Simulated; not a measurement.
All-electron atom: Ca3+ in [Ne] 3s2 3p4.75 4p0.25 (fractional occupations, a model configuration). Method: non-relativistic Kohn-Sham, PBE, spin-unpolarised, spherical densities, point nucleus; computed with a radial shooting solver on a logarithmic mesh with Libxc functionals.

Normalised radial functions P(r) = r R(r), r in bohr:

r             3p
0.00939   0.0072
0.01223   0.0119
0.01592   0.0194
0.02073   0.0314
0.02699   0.0501
0.03515   0.0784
0.04577   0.1198
0.0596    0.1776
0.0776    0.2530
0.101     0.3421
0.1316    0.4316
0.1713    0.4950
0.2231    0.4923
0.2905    0.3791
0.3783    0.1299
0.4926   -0.2335
0.6414   -0.6250
0.8351   -0.9152
1.087    -0.9841
1.416    -0.8122
1.844    -0.5108
2.401    -0.2373
3.126    -0.0760
4.071    -0.0151
5.301    -0.0016
6.902    -0.0001
8.988    0.0000

3p: eigenvalue -61.679 eV, 1 radial node at r = 0.419 bohr, <r> = 1.20 bohr, 90 % of the charge inside 1.82 bohr.

The run behind this needed 0.11 s of wall time on one thread of Arm Neoverse N1. The host was shared, so the time is rough.
